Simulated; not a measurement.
Reaction (ligand exchange at the In–C bond): `C=C[CH2][In]([F])[Cl]` + H–F → `[F][In]([F])[Cl]` + `C=CC`

Isolated molecules relaxed with PBE0-D4/def2-TZVP; ΔE leaves out vibrations. CCSD(T)/CBS adds triple-zeta CCSD(T) − MP2 to the extrapolated MP2 energy (def2 sets, frozen cores). This one scheme is used for every species. Functionals use def2-TZVPP. Elements past krypton have def2 core potentials. For In outer-core shells are correlated without core-valence functions, which leaves a few kJ/mol of doubt a bond. Each species was taken in one conformer, which may not be the lowest.

`C=C[CH2][In]([F])[Cl]`:

```xyz
11

C    -0.496   -1.602    0.449
C    -0.700   -0.882   -0.644
C    -0.214    0.501   -0.920
In    0.928    1.395    0.651
F     1.347    0.513    2.340
Cl    1.869    3.514    0.678
H    -0.901   -2.604    0.536
H     0.077   -1.233    1.297
H    -1.285   -1.322   -1.452
H     0.419    0.533   -1.814
H    -1.044    1.186   -1.121
```

H–F:

```xyz
2

F    -0.221    0.212   -0.343
H     0.221   -0.212    0.343
```

`[F][In]([F])[Cl]`:

```xyz
4

F     1.053   -0.799   -1.435
In   -0.019   -0.032   -0.035
F    -1.866   -0.566   -0.050
Cl    0.832    1.397    1.519
```

`C=CC`:

Cartesian coordinates in Å:
```
C 0.108 -1.268 0.547
C 0.141 -0.341 -0.400
C -0.152 1.105 -0.193
H -0.145 -1.021 1.573
H 0.333 -2.307 0.332
H 0.400 -0.638 -1.414
H 0.706 1.724 -0.473
H -0.989 1.429 -0.820
H -0.403 1.317 0.848
```

| level | ΔE (kcal/mol) |
| --- | --- |
| LDA (SPW92) | -5.7 |
| r2SCANh-D4 | -11.0 |
| BHLYP-D4 | -11.3 |
| HF/def2-QZVPP | -18.4 |

(1) What does CCSD(T)/CBS give? (An estimate is asked.)

(2) What do rigid-rotor, harmonic-oscillator terms from PBE0-D4/def2-TZVP frequencies (298.15 K, 1 bar) make of the CCSD(T)/CBS value? (Estimate.)

Largest T1 diagnostic among the species: 0.016.

Answers

(1) The calculation gave: -8.4 kcal/mol. The listed levels differ from it by 2.7, -2.6, -2.9, -10.0 kcal/mol.

(2) The program gave: ΔZPE = +1.5 kcal/mol, ΔH = -7.8 kcal/mol, ΔS = 10 J/(mol·K), ΔG = -8.5 kcal/mol. Modes under 50 cm⁻¹ make the entropy rough.

Leaving LDA and LC-ωPBE aside and taking each functional with its dispersion term where it has one, the values, not all of them listed here, spread over 5.4 kcal/mol, from B97M-V to HSE06-D4. LDA lies +5.4 kcal/mol from PBE without D4. At CCSD(T), def2-SVP lies −5.0 kcal/mol from the extrapolated value and def2-TZVPP −0.0 kcal/mol.

CCSD(T)/CBS has its own doubt, a few kJ/mol and more with outer-core shells, so smaller differences from it don't rank the levels.

Wall-clock times of runs on species here (2 to 11 atoms): CCSD(T)/def2-QZVPP single point, 0.75 s on 2 threads; BHLYP-D4/def2-TZVPP single point (4 runs), 0.2 to 4.9 s each on 2 threads, plus one NVIDIA H100 GPU for one of the runs; HSE06-D4/def2-TZVPP single point, 2.1 s on 2 threads; LC-wPBE/def2-TZVPP single point, 3.8 s on one NVIDIA H100 GPU, with 2 threads; CCSD(T)/def2-TZVPP single point (4 runs), 0.25 to 28 s each on 2 threads, plus one NVIDIA H100 GPU for one of the runs; PBE0-D4/def2-TZVP vibrational analysis (4 runs), 1.2 s to 2 min each on 2 threads, plus one NVIDIA H100 GPU for one of the runs. The processor was AMD EPYC 7R13 (where recorded). Some hosts and some GPUs were shared with other jobs. The program was a development build.
